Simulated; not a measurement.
Problem. These are the eigenvalues of the occupied orbitals of an atom or ion with whole-number occupations (hartree). Calculated with a radial shooting solver on a logarithmic mesh with Libxc functionals: scalar-relativistic Kohn-Sham, PBEsol, spin-polarised, spherical densities, finite nucleus; Fermi nuclear charge, rms radius of each element as measured or else 0.836 A^(1/3) + 0.57 fm.

orbital  eigenvalue
1s up     -3995.073
1s down   -3994.850
2s up     -939.4874
2s down   -939.2542
2p up     -836.1506
2p down   -835.9343
3s up     -387.7773

Which element is it, and in what charge state? The configuration may be excited. Open shells, if any, are filled with parallel spins first.

Solution. Z = 87, francium, charge +76: Fr76+ in [Ne] 3s1. The list shows which subshells hold electrons but not how many an open one holds; the 1s level, -3995.1 hartree, gives Z - s = 89.4 by -(Z - s)^2/2, which with screening and relativity narrows Z to a few neighbours, and the depths of the outer levels then fix element, charge and occupations together.

Timing: the run behind this took 0.09 s on one thread (processor not recorded).
